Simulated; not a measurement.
Values are calculated unless marked as measured or tabulated.
Task: These are the eigenvalues of the occupied orbitals of an atom or ion with whole-number occupations (hartree). Level of theory: Dirac Kohn-Sham, LB94 model potential, spin-unpolarised, spherical densities, finite nucleus; Fermi nuclear charge, rms radius of each element as measured or else 0.836 A^(1/3) + 0.57 fm (a radial shooting solver on a logarithmic mesh with Libxc functionals).

1s1/2: -3834.043
2s1/2: -707.8923
2p1/2: -682.7994
2p3/2: -568.9587
3s1/2: -178.8005
3p1/2: -167.1622
3p3/2: -141.2745
3d3/2: -122.1822
3d5/2: -116.8053
4s1/2: -46.81848
4p1/2: -41.62292
4p3/2: -35.07284
4d3/2: -26.59702
4d5/2: -25.37614
4f5/2: -14.29099
4f7/2: -13.98422
5s1/2: -12.79048
5p1/2: -10.83909
5p3/2: -9.35450
5d3/2: -6.49425
5d5/2: -6.27956
6s1/2: -4.84983

Which element is it, and in what charge state? The configuration may be excited. Open shells, if any, fill j = l - 1/2 first.

Result: Z = 88, radium, charge +8: Ra8+ in [Hg]. The list shows which subshells hold electrons but not how many an open one holds; the 1s level, -3834 hartree, gives Z - s = 87.6 by -(Z - s)^2/2, which with screening and relativity narrows Z to a few neighbours, and the depths of the outer levels then fix element, charge and occupations together.

Timing: the calculation behind this took 0.25 s of wall time on one thread (processor not recorded).
